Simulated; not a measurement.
C9H17O4Ta⁺, that is TaCp(OMe)4 with one electron fewer. Charge 1, multiplicity 2. Geometry PBE0-D4/def2-SVP, that of the neutral singlet; atoms count from 1.

| atom | x (Å) | y (Å) | z (Å) |
| --- | --- | --- | --- |
| Ta1 | 0.016 | -0.097 | -0.011 |
| C2 | -0.244 | 1.831 | 1.524 |
| C3 | -1.096 | 2.100 | 0.425 |
| C4 | -0.287 | 2.279 | -0.721 |
| C5 | 1.066 | 2.124 | -0.332 |
| C6 | 1.093 | 1.850 | 1.057 |
| H7 | -0.562 | 1.608 | 2.542 |
| H8 | -2.184 | 2.112 | 0.448 |
| H9 | -0.644 | 2.462 | -1.733 |
| H10 | 1.932 | 2.175 | -0.990 |
| H11 | 1.983 | 1.652 | 1.653 |
| O12 | 0.704 | -1.100 | 1.495 |
| C13 | 1.902 | -1.645 | 1.920 |
| H14 | 1.730 | -2.595 | 2.454 |
| H15 | 2.429 | -0.960 | 2.613 |
| H16 | 2.567 | -1.837 | 1.058 |
| O17 | 1.640 | -0.717 | -0.869 |
| C18 | 2.137 | -0.834 | -2.156 |
| H19 | 2.816 | -1.702 | -2.230 |
| H20 | 2.710 | 0.067 | -2.448 |
| H21 | 1.312 | -0.964 | -2.880 |
| O22 | -0.731 | -0.398 | -1.779 |
| C23 | -2.005 | -0.393 | -2.323 |
| H24 | -2.733 | -0.831 | -1.615 |
| H25 | -2.024 | -0.976 | -3.261 |
| H26 | -2.340 | 0.638 | -2.561 |
| O27 | -1.700 | -0.789 | 0.573 |
| C28 | -2.253 | -1.182 | 1.780 |
| H29 | -1.495 | -1.679 | 2.414 |
| H30 | -3.089 | -1.884 | 1.611 |
| H31 | -2.652 | -0.314 | 2.344 |

In the def2 sets Ta takes a core potential; there is no spin–orbit coupling.

Question: Estimate the Mulliken populations of the heavy atoms from the PBE0/def2-SVP orbitals of the program.

Answer: 
| atom | charge (e) | spin (α − β) | d electrons |
| --- | --- | --- | --- |
| Ta1 | 1.18 | -0.14 | 2.77 |
| C2 | -0.10 | -0.10 | – |
| C3 | -0.03 | 0.23 | – |
| C4 | -0.05 | 0.08 | – |
| C5 | -0.08 | 0.00 | – |
| C6 | -0.04 | 0.28 | – |
| O12 | -0.48 | 0.16 | – |
| C13 | 0.12 | 0.00 | – |
| O17 | -0.49 | 0.10 | – |
| C18 | 0.12 | 0.00 | – |
| O22 | -0.48 | 0.13 | – |
| C23 | 0.12 | -0.01 | – |
| O27 | -0.48 | 0.17 | – |
| C28 | 0.12 | -0.01 | – |
Mulliken values depend strongly on the basis.

Question: Where does the spin sit?

Answer: Summed by element: Ta -0.14, C 0.48, H 0.10, O 0.55, of 1 unpaired in all. Largest on single atoms: C6 0.28, C3 0.23, O27 0.17.

Question: And the Mayer bond orders between heavy atoms (over 0.3)?

Answer: Ta1–O12 1.01 (1.94 Å); Ta1–O17 1.06 (1.94 Å); Ta1–O22 1.04 (1.94 Å); Ta1–O27 1.01 (1.94 Å); C2–C3 1.23 (1.42 Å); C2–C6 1.19 (1.42 Å); C3–C4 1.10 (1.41 Å); C4–C5 1.30 (1.42 Å); C5–C6 1.11 (1.42 Å); O12–C13 0.93 (1.38 Å); O17–C18 0.92 (1.38 Å); O22–C23 0.92 (1.39 Å); O27–C28 0.92 (1.38 Å).
